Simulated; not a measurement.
Results at the PBE0-D4/def2-TZVP geometry: size of the dipole moment (PBE/def2-TZVPP) 2.91 D; HOMO energy (ωB97M-V/def2-TZVPP) -9.99 eV; HOMO energy (B3LYP/def2-TZVPP) -7.54 eV.

Each molecule was computed in one conformer, which needn't be the lowest.

Which molecule gave them?
A. `OC(S)[SiH2]F`
B. `N=C(F)C=O`
C. `NBBF`
D. `[SiH3][CH2][Ga]1[CH2][NH]1`

C. The others give `OC(S)[SiH2]F`: 1.49, -9.58, -7.13; `[SiH3][CH2][Ga]1[CH2][NH]1`: 1.24, -8.29, -5.82; `N=C(F)C=O`: 1.85, -10.84, -8.17.

B3LYP here is the variant with VWN-RPA as its local correlation; programs differ in this.

Wall times of runs on species here: PBE0-D4/def2-TZVP vibrational analysis (2 runs), 87 to 91 s each. They ran on 2 threads of Arm Neoverse V1 or Intel Xeon Platinum 8488C. Shared hosts; development build.
